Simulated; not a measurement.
All-electron atom: Fm in [Rn] 5f12 7s2. Method: Dirac Kohn-Sham, BLYP, spin-unpolarised, spherical densities, point nucleus; open shells fill j = l - 1/2 first; computed with a radial shooting solver on a logarithmic mesh with Libxc functionals.

Normalised radial functions P(r) = r R(r) (large component), r in bohr:

```
   r/bohr * 6p1/2, o 7s1/2 (the largest magnitude, 0.988, reaches the edge; | marks zero, & curves that meet)
0.0008086                             *o
 0.001122                             |&
 0.001546                             |&
 0.002129                             |&
 0.002932                             |&
 0.004037                             |o*
 0.005604                             |o*
 0.007718                             |o *
  0.01063                             o   *
  0.01464                             o    *
  0.02032                            o|    *
  0.02798                           o |    *
  0.03853                            o| *
  0.05307                           * o
  0.07308                      *      | o
   0.1014                       *     | o
   0.1397                             o*
   0.1924                          o  |        *
   0.2649                           o |      *
   0.3678                     *       |  o
   0.5065               *             |   o
   0.6975                           o |*
   0.9606                      o      |                    *
    1.323                         o   |                          *
    1.836                             |     o           *
    2.529                             |      *      o
    3.483                             | *            o
    4.796                             *          o
    6.658                             *    o
    9.169                             * o
    12.63                             &
```

6p1/2: eigenvalue -36.077 eV, 4 radial nodes at r = 0.0451, 0.135, 0.311, 0.689 bohr, <r> = 1.40 bohr, 90 % of the charge inside 2.03 bohr. 7s1/2: eigenvalue -3.988 eV, 6 radial nodes at r = 0.0131, 0.0551, 0.142, 0.309, 0.647, 1.51 bohr, <r> = 3.84 bohr, 90 % of the charge inside 5.73 bohr.

The calculation behind this took 0.22 s on one thread (processor not recorded).
